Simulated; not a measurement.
Born–Oppenheimer molecular dynamics of BClFH3O (7 atoms, charge 0, multiplicity 1). It starts at the highest image of a converged band. Of that band: Neighbouring images differ by up to 1.3 eV, so the band resolves the path poorly. A vibrational analysis at the climbing image gives one clearly imaginary mode, 767i cm⁻¹: a first-order saddle point.

The calculation used RKS PBE/def2-SVP.

| Property | Result |
| --- | --- |
| ensemble | NVE (velocity Verlet) |
| time step | 0.5 fs |
| steps asked | 200 |
| starting velocities drawn for | 100 K |
| seed | 11637 |

Frames 2.5 fs apart, positions in Å.

Velocities at 0 fs (Å/ps):

```
B -2.70 2.80 2.96
Cl -0.09 -0.08 -0.09
O -0.20 -0.51 -0.97
H -16.32 9.88 7.58
F 1.36 -1.66 -1.10
H 11.91 -1.78 5.54
H 14.23 4.10 -5.88
```

```xyz
7
Properties=species:S:1:pos:R:3 time_fs=0 energy_less_start_eV=0.000 T=100
B 0.069 0.242 0.041
Cl 0.080 -0.056 2.170
O 1.276 -0.057 -0.522
H 1.316 -0.983 -0.821
F -1.119 -0.219 -0.390
H 0.032 1.587 0.200
H 0.071 1.203 1.143
7
Properties=species:S:1:pos:R:3 time_fs=2.5 energy_less_start_eV=0.017 T=74
B 0.063 0.249 0.049
Cl 0.080 -0.056 2.170
O 1.275 -0.057 -0.524
H 1.277 -0.972 -0.807
F -1.116 -0.223 -0.393
H 0.061 1.585 0.212
H 0.106 1.213 1.130
7
Properties=species:S:1:pos:R:3 time_fs=5 energy_less_start_eV=0.025 T=61
B 0.059 0.254 0.056
Cl 0.080 -0.056 2.169
O 1.273 -0.055 -0.525
H 1.243 -0.999 -0.809
F -1.113 -0.226 -0.395
H 0.085 1.595 0.215
H 0.137 1.222 1.123
7
Properties=species:S:1:pos:R:3 time_fs=7.5 energy_less_start_eV=0.037 T=43
B 0.058 0.257 0.063
Cl 0.079 -0.057 2.169
O 1.270 -0.054 -0.525
H 1.218 -1.005 -0.809
F -1.110 -0.229 -0.398
H 0.102 1.616 0.209
H 0.160 1.232 1.123
7
Properties=species:S:1:pos:R:3 time_fs=10 energy_less_start_eV=0.041 T=37
B 0.062 0.257 0.069
Cl 0.079 -0.057 2.168
O 1.264 -0.056 -0.525
H 1.205 -0.976 -0.804
F -1.107 -0.231 -0.400
H 0.110 1.637 0.201
H 0.174 1.247 1.123
7
Properties=species:S:1:pos:R:3 time_fs=12.5 energy_less_start_eV=0.032 T=51
B 0.067 0.256 0.075
Cl 0.079 -0.057 2.167
O 1.257 -0.056 -0.524
H 1.203 -0.977 -0.816
F -1.104 -0.232 -0.401
H 0.109 1.646 0.200
H 0.176 1.269 1.112
7
Properties=species:S:1:pos:R:3 time_fs=15 energy_less_start_eV=0.021 T=68
B 0.073 0.252 0.082
Cl 0.079 -0.057 2.166
O 1.251 -0.055 -0.523
H 1.211 -0.997 -0.841
F -1.101 -0.231 -0.401
H 0.101 1.645 0.207
H 0.165 1.296 1.086
7
Properties=species:S:1:pos:R:3 time_fs=17.5 energy_less_start_eV=-0.010 T=116
B 0.076 0.244 0.092
Cl 0.079 -0.057 2.164
O 1.246 -0.057 -0.523
H 1.226 -0.976 -0.855
F -1.097 -0.228 -0.400
H 0.088 1.648 0.209
H 0.144 1.328 1.050
7
Properties=species:S:1:pos:R:3 time_fs=20 energy_less_start_eV=-0.051 T=180
B 0.077 0.231 0.105
Cl 0.079 -0.057 2.161
O 1.243 -0.058 -0.523
H 1.243 -0.947 -0.871
F -1.094 -0.223 -0.398
H 0.070 1.668 0.191
H 0.117 1.362 1.014
7
Properties=species:S:1:pos:R:3 time_fs=22.5 energy_less_start_eV=-0.141 T=318
B 0.075 0.211 0.123
Cl 0.078 -0.058 2.157
O 1.242 -0.056 -0.522
H 1.260 -0.957 -0.905
F -1.090 -0.217 -0.396
H 0.049 1.704 0.151
H 0.085 1.405 0.973
7
Properties=species:S:1:pos:R:3 time_fs=25 energy_less_start_eV=-0.251 T=489
B 0.073 0.184 0.147
Cl 0.078 -0.058 2.151
O 1.244 -0.053 -0.521
H 1.271 -0.953 -0.935
F -1.088 -0.209 -0.393
H 0.028 1.746 0.110
H 0.052 1.468 0.910
7
Properties=species:S:1:pos:R:3 time_fs=27.5 energy_less_start_eV=-0.406 T=728
B 0.072 0.152 0.177
Cl 0.078 -0.058 2.144
O 1.247 -0.051 -0.521
H 1.274 -0.911 -0.949
F -1.086 -0.201 -0.390
H 0.007 1.793 0.068
H 0.019 1.556 0.824
```

Of the whole run (100 fs, mean temperature of the second half 1583 K): The conserved energy stayed within 0.094 meV per atom of its start (net change -0.048 meV per atom), so the integration is sound. The kinetic energy rose, since the run started high on the potential surface and went downhill. It ends in pieces (BClFHO + H2), so much of that is their flight and rotation, not heat. A run of 0.1 ps of so small a system gives no equilibrium averages. The orbitals stay closed-shell, which can raise the energy where a bond breaks towards radicals; this wasn't checked here.

Time of the run: 5.9 min on 1 thread of Arm Neoverse V1, with other jobs on the host, peak memory 0.14 GiB.
